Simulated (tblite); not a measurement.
C5H12P2S.
Cartesian coordinates in Å at the GFN2-xTB level; atoms count from 1:
```xyz
20
C5H12P2S angstrom
C     -3.7387   -0.3497    0.3422
C     -2.4958   -0.4909    0.7739
P     -1.0295   -0.6021   -0.2876
C     -0.1215    0.8772    0.3951
C      1.0241    1.2886   -0.5156
P      2.1163   -0.0734   -1.0966
C      2.4178   -1.1666    0.3371
S      3.7037    0.5591   -1.9954
H     -4.5789   -0.3370    1.0178
H     -3.9675   -0.2433   -0.7061
H     -2.2877   -0.6248    1.8302
H     -1.5848    0.0688   -1.3844
H     -0.8173    1.7113    0.5295
H      0.2612    0.5964    1.3817
H      0.6484    1.7670   -1.4278
H      1.6853    2.0136   -0.0242
H      1.2541   -0.8448   -1.8798
H      1.4921   -1.5811    0.7319
H      2.9383   -0.5869    1.1016
H      3.0752   -1.9708    0.0058
```

Computed values, GFN2-xTB/tblite, gas phase, harmonic and unscaled. Errors from tens to a few hundred cm⁻¹ against measured bands are possible. Modes of hydrogen on phosphorus can be 10 to 20 % off. One conformer, not necessarily the lowest.

Harmonic wavenumbers (cm⁻¹): 34.7, 55.1, 82.1, 90.6, 148.1, 166.2, 170.7, 196.1, 228.2, 253.4, 341.0, 389.4, 541.1, 623.7, 652.8, 701.9, 703.7, 725.2, 761.3, 769.4, 788.6, 843.0, 847.2, 888.4, 896.0, 937.9, 940.8, 1005.3, 1017.7, 1043.1, 1076.4, 1136.2, 1241.6, 1246.4, 1253.1, 1300.1, 1397.6, 1402.4, 1419.9, 1426.4, 1448.9, 1655.7, 2232.5, 2257.9, 2903.2, 2921.5, 2930.0, 2943.2, 2975.2, 2990.8, 3000.2, 3017.0, 3085.8, 3110.1.

A = 3558, B = 469.2, C = 453.6 MHz; mass 166.013 u (most abundant isotopes); point group C1, symmetry number 1.

Question: Zero-point energy?

Answer: ½Σν̃ = 33607 cm⁻¹ = 96.09 kcal/mol.

Question: Give the ideal-gas entropy at 273.15 K and 1 bar in the rigid-rotor, harmonic-oscillator model (classical rotation).

Answer: Translation 40.82, rotation 30.17, vibration 34.64: S = 105.6 cal/(mol K).

Question: And Cp and H(273.15 K) − H(0)?

Answer: Cp = 40.68 cal/(mol K), of which vibrations give 32.73 (their classical limit is 54 R = 107.3); H(273.15 K) − H(0) = 6.95 kcal/mol without the zero-point energy, 4.78 from vibrations.

Question: What must be added to the electronic energy to get the Gibbs energy at 273.15 K and 1 bar?

Answer: ZPE + [H(273.15 K) − H(0)] − T·S = 96.09 + 6.95 − 28.85 = 74.19 kcal/mol.

Question: How do the functions run with temperature in this model?

Answer: 
```tsv
T (K)	S (cal/(mol K))	Cp (cal/(mol K))	H − H(0) (kcal/mol)	G − H(0) (kcal/mol)	ln q(vib)
50	62.5	15.5	0.56	-2.57	0.90
100	75.6	22.5	1.52	-6.04	2.67
298.15	109.3	43.5	8.01	-24.58	9.42
373.15	119.9	51.5	11.57	-33.19	11.78
500	136.6	62.7	18.84	-49.48	15.65
750	165.2	78.0	36.59	-87.32	22.82
1000	189.1	88.1	57.43	-131.69	29.35
```

q(vib) and H(0) count from the zero-point level.

Hindered rotation and anharmonicity are outside this model. Other conformers, if any are populated, would add a mixing term that is left out. The structure is chiral; the term R ln 2 for an equal mix with its mirror image is left out.
